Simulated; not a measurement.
Rn+, 85 electrons, occupied as [Xe] 4f13.5 5d10 6s2 6p5.5 (fractional occupations, a model configuration).

All-electron calculation, Dirac Kohn-Sham, PBE, spin-unpolarised, spherical densities, finite nucleus; open shells are shared between the two j in proportion to 2j + 1; Fermi nuclear charge, rms radius 5.6915 fm. Program: a radial shooting solver on a logarithmic mesh with Libxc functionals.

Energy parts (hartree):
| part | energy |
|---|---|
| total | -23607.6152 |
| kinetic | 27966.7001 |
| electron-nucleus | -60086.3471 |
| Hartree | 8935.3044 |
| exchange-correlation | -423.2726 |

Orbitals (lengths in bohr, moments of r in powers of bohr; <r^-3> diverges for s and p1/2; r(90%) holds 90 % of the orbital's charge):
orbital     occ.  eigenvalue (hartree)  <r^-3>  r(90%)      <r^2>
1s1/2          2             -3615.264       -  0.0277  0.0003154
2s1/2          2             -658.4087       -  0.0985   0.004699
2p1/2          2             -633.8510       -  0.0857   0.003278
2p3/2          4             -532.7815   27700  0.0982   0.004452
3s1/2          2             -162.1050       -   0.240    0.03039
3p1/2          2             -150.8833       -   0.231    0.02747
3p3/2          4             -128.0241    6674   0.255    0.03371
3d3/2          4             -109.6775    1178   0.229    0.02553
3d5/2          6             -104.8919   940.3   0.236    0.02721
4s1/2          2             -39.21204       -   0.510     0.1433
4p1/2          2             -34.25009       -   0.516     0.1442
4p3/2          4             -28.48149    1697   0.565     0.1735
4d3/2          4             -20.42034   276.2   0.581     0.1766
4d5/2          6             -19.34284   215.1   0.597     0.1864
4f5/2    5.78571              -8.82966   50.22   0.629     0.1908
4f7/2    7.71429              -8.56757   47.39   0.638     0.1961
5s1/2          2              -7.92537       -    1.08     0.6550
5p1/2          2              -6.11222       -    1.15     0.7293
5p3/2          4              -4.88574   357.8    1.27     0.8858
5d3/2          4              -2.26573   44.34    1.53      1.235
5d5/2          6              -2.09631   33.91    1.58      1.316
6s1/2          2              -1.16836       -    2.60      3.681
6p1/2    1.83333              -0.72407       -    3.07      5.014
6p3/2    3.66667              -0.57009   42.96    3.49      6.434

The highest occupied level is 6p3/2 at -15.513 eV. The density falls to 0.001 e/bohr^3 at r = 4.25 bohr.

Run time: the calculation behind this took 0.19 s on one thread (processor not recorded).
